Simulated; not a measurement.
Starting geometry of a relaxation: Cl2H4O2Si2 (intended: SMILES O[Si@H](Cl)[Si@H](O)Cl), torsions set: Cl3-Si2-Si4-Cl6 = 60 deg, H7-O1-Si2-Cl3 = 120 deg, Cl6-Si4-O5-H10 = 60 deg.

```xyz
10

O     -1.9649    -0.7261    -0.8319
Si    -0.7778    -0.8084     0.4051
Cl    -1.6969    -0.6124     2.2763
Si     0.7045     0.8408     0.1318
O      1.4579     0.6892    -1.4029
Cl     2.1526     0.7293     1.6403
H     -1.7004     0.0531    -1.3829
H     -0.0842    -2.1027     0.3331
H      0.0122     2.1353     0.2120
H      1.8970    -0.1982    -1.3810
```
Charge 0, spin multiplicity 1.

### Question
Does this structure survive relaxation with B3LYP (VWN5)/def2-TZVP, restricted, and what comes out?

### Answer
After 20 energy evaluations the energy has fallen by 45.0 kJ/mol and the intended bonds are there. The end point (C2): very flat minimum (lowest mode 14 cm⁻¹; its symmetry is not resolved). The set torsions now read 80, 61, 61°.

Final geometry:
Distances (Å): O1–Si2 1.645, O1–H7 0.961, Si2–Cl3 2.079, Si2–Si4 2.365, Si2–H8 1.475, Si4–O5 1.645, Si4–Cl6 2.079, Si4–H9 1.475, O5–H10 0.961; angles (°): Si2–O1–H7 119.8, O1–Si2–Cl3 111.1, O1–Si2–Si4 113.3, O1–Si2–H8 104.9, Cl3–Si2–Si4 106.1, Cl3–Si2–H8 108.0, Si4–Si2–H8 113.4, Si2–Si4–O5 113.4, Si2–Si4–Cl6 106.1, Si2–Si4–H9 113.4, O5–Si4–Cl6 111.1, O5–Si4–H9 104.9, Cl6–Si4–H9 108.0, Si4–O5–H10 119.8.

Another start of this set ends 7.11 kJ/mol lower at this level (same bonds; that end against this one: another conformation, Cl–Si–Si–O torsions 33° against 157°; C2). Bonds are judged by distance (1.2 times the sum of covalent radii, 1.32 for bridging hydrogen, 1.5 where pieces are held stiffly; atoms across a flat four-ring of two O, N, S or halogen bridges, and doubly bridged s-block atoms, are not joined).
